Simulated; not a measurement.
Correlation energies from several functionals, in hartree. Species: Zr4+ [Kr]; Rn [Rn]; Cu+ [Ar] 3d10; Tc10+ [Ar] 3d10 4s2 4p3; Hg+ [Xe] 4f14 5d10 6s1. All-electron calculation, non-relativistic Kohn-Sham, LDA (Slater exchange, Perdew-Wang correlation), spin-polarised, spherical densities, point nucleus. Program: a radial shooting solver on a logarithmic mesh with Libxc functionals. Every spin shell is full or empty, so the densities are truly spherical. Functionals are evaluated on that one density, not self-consistently.

functional	Zr4+	Rn	Cu+	Tc10+	Hg+
PW92	-3.4738	-8.9914	-2.5134	-3.3557	-8.2784
PZ	-3.4721	-9.0017	-2.5089	-3.3512	-8.2845
Chachiyo	-3.4273	-8.8946	-2.4744	-3.3119	-8.1877
PBE	-1.8539	-5.3221	-1.3253	-1.7221	-4.8762
PBEsol	-2.1167	-5.9519	-1.5183	-1.9762	-5.4560
LYP	-1.8260	-4.6689	-1.3502	-1.7094	-4.3128
P86	-2.1128	-5.9812	-1.5011	-1.9866	-5.4741
PW91	-2.0172	-5.7050	-1.4392	-1.8936	-5.2301
OP (B88)	-1.7764	-4.5792	-1.3064	-1.6497	-4.2311
TPSS	-1.8572	-5.3197	-1.3284	-1.7254	-4.8727
Tao-Mo	-1.7767	-5.2030	-1.2629	-1.6536	-4.7676

Time and hardware: 5 timed runs behind this took 0.19 to 0.32 s of wall time each (median 0.19 s), on one thread (processor not recorded).
